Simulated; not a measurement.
Species: the mercury ion Hg57+. Configuration: [Ne] 3s2 3p5 3d5 4f1 (not the ground configuration). Method: Dirac Kohn-Sham, PBE, spin-unpolarised, spherical densities, finite nucleus; open shells fill j = l - 1/2 first; Fermi nuclear charge, rms radius 5.4648 fm; computed with a radial shooting solver on a logarithmic mesh with Libxc functionals.

Radial electron density D(r) = 4 pi r^2 rho(r):

```
   r/bohr * D(r) (the largest magnitude, 140, reaches the edge; | marks zero)
 0.001999 |           *
 0.002254 |             *
 0.002521 |               *
 0.002842 |                 *
 0.003179 |                    *
 0.003585 |                      *
 0.004009 |                         *
 0.004521 |                            *
 0.005056 |                               *
 0.005701 |                                  *
 0.006377 |                                     *
  0.00719 |                                        *
 0.008106 |                                          *
 0.009067 |                                            *
  0.01022 |                                            *
  0.01143 |                                             *
  0.01289 |                                            *
  0.01442 |                                           *
  0.01626 |                                         *
  0.01819 |                                        *
   0.0205 |                                       *
  0.02293 |                                       *
  0.02586 |                                       *
  0.02892 |                                         *
  0.03261 |                                            *
  0.03648 |                                                *
  0.04113 |                                                   *
    0.046 |                                                      *
  0.05186 |                                                      *
  0.05801 |                                                    *
  0.06541 |                                                *
  0.07316 |                                          *
  0.08249 |                                     *
    0.093 |                                 *
    0.104 |                                *
   0.1173 |                                *
   0.1312 |                                  *
   0.1479 |                                  *
   0.1654 |                                *
   0.1865 |                           *
   0.2086 |                     *
   0.2352 |              *
   0.2631 |        *
   0.2967 |    *
   0.3318 |  *
   0.3741 |*
   0.4185 |*
   0.4718 *
   0.5278 *
    0.595 *
   0.6656 *
   0.7504 *
   0.8394 *
   0.9464 *
```

D(r) has 3 maxima, at r = 0.0111, 0.0498, 0.143 bohr, and minima at 0.0226, 0.106 bohr, inside which lie 2.07, 11.34 electrons.

Time and hardware: the run behind this needed 0.07 s of wall time on one thread (processor not recorded).
